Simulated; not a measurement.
CdI (SMILES [Cd+][I]), charge +1, singlet, at a GFN2-xTB geometry (such geometries of metal compounds can be far from the true shape) (core potentials on Cd, I).

The input:
Input:
```yaml
crystal:
  periodic: [false, false, false]
  atoms:
    - {symbol: Cd, position_ang: [-0.00000000, -0.00000000, -1.34136029]}
    - {symbol: I, position_ang: [0.00000000, 0.00000000, 1.21481687]}
basis:
  gaussian:
    orbitals: def2-SVP
hamiltonian:
  xc: b3lyp
total_charge: 1
```

Question: What is the computed number of basis functions (B3LYP/def2-SVP)?

Answer: 57

Question: What total energy does B3LYP/def2-SVP give?

Answer: -465.3054 Eh
